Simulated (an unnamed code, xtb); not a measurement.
**Isomers of C6H4O in order of energy**

4 gas-phase structures of C6H4O, from a drawn sample of its isomers (lower ones may exist). Each was relaxed with GFN2-xTB:

A. `CC#CC#CC=O`, a singlet
B. `C#CC1=CC(=O)C1`, a singlet
C. `C#CC1=CCC1=O`, a singlet
D. `C#Cc1ccoc1`, a singlet

Task: Make a reasoned guess at their ranking by r2SCAN-D4/def2-SVP//GFN2-xTB single-point energy.

Result: Calculated order at r2SCAN-D4/def2-SVP//GFN2-xTB: D (0.0), B (77.7), C (85.3), A (114.9) kJ/mol.

Energies above the lowest of each column, in kJ/mol; the last columns are at r2SCAN-D4/def2-SVP geometries and were run for some of them only (a dash: not run or not comparable):

```
structure  GFN2-xTB  HF/STO-3G  r2SCAN-D4/def2-SVP//GFN2-xTB  r2SCAN-D4/def2-SVP  CCSD(T)/def2-SVP + ΔMP2/def2-TZVPP
        D       0.0        0.0                           0.0                 0.0                                 0.0
        B     127.0      138.3                          77.7                77.9                                72.2
        C     136.3      137.0                          85.3                85.3                                76.1
        A     163.8      187.0                         114.9                   –                                   –
```

Every level run on D puts it lowest or level with the lowest. Frequencies (GFN2-xTB) were run for B, C, D alone. ΔMP2 is the change of the MP2 energy from the smaller to the larger basis.

Over these structures GFN2-xTB departs from r2SCAN-D4/def2-SVP//GFN2-xTB by 18.6 kJ/mol on average once a common shift is removed. The r2SCAN-D4/def2-SVP//GFN2-xTB energy: about 1.6 s on a shared host (unnamed code, xtb 6.7.1).

Hardware for the timed runs behind this: 2 threads of Intel Xeon at 2.7 GHz. The machines were shared, and the unnamed code was a development build.
